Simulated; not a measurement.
Species: PbCl₂, charge 0, triplet. PbCl2 (SMILES [Cl][Pb][Cl], triplet).
B3LYP-D3(BJ)/def2-TZVP minimum from the program:
```
Cl
Cl 1 2.6820
Pb 1 2.7046 2 60.28
```
Charge 0, spin multiplicity 3.

Quantity: atomisation energy (electronic, to ground-state atoms), in kJ/mol. Radicals and triplets start from unrestricted determinants; spin-orbit coupling is neglected. Cores are frozen in correlated methods (noble-gas shells, and filled d and f shells in the p block). Past Kr the def2 sets carry scalar-relativistic core potentials. CBS(X,Y): correlation extrapolated as X^-3, Hartree-Fock from the larger set. A bracket is a step between two methods taken in the basis named. Spin-orbit terms, left out, reach several kcal/mol for Br and I, and more for heavier atoms. The UHF reference of Cl2Pb ([Cl][Pb][Cl], triplet) is spin-contaminated (<S^2> up to 0.04 over the pure value in the sets run). The triplet is an excited state: PbCl₂ has a closed-shell singlet ground state, so the values here are not the atomisation energy of ground-state PbCl₂. The state is the lowest triplet solution found.

CCSD(T)/CBS(def2-TZVPP,def2-QZVPP) + [CCSDT(Q) - CCSD(T)]/def2-SVP gives 443.5 kJ/mol.

**Question.** How far off this value is PBE/def2-TZVPD, in which direction, and how far these levels: r2SCAN/def2-TZVPD, B3LYP/def2-TZVPD, PBE0/def2-TZVPD, CCSD(T)/CBS(def2-TZVPP,def2-QZVPP)?

**Answer.** PBE gives 500.7 kJ/mol, 57.2 kJ/mol above it. Differences of the others: r2SCAN/def2-TZVPD 40.2; B3LYP/def2-TZVPD 5.8; PBE0/def2-TZVPD 15.6; CCSD(T)/CBS(def2-TZVPP,def2-QZVPP) -3.8 kJ/mol.
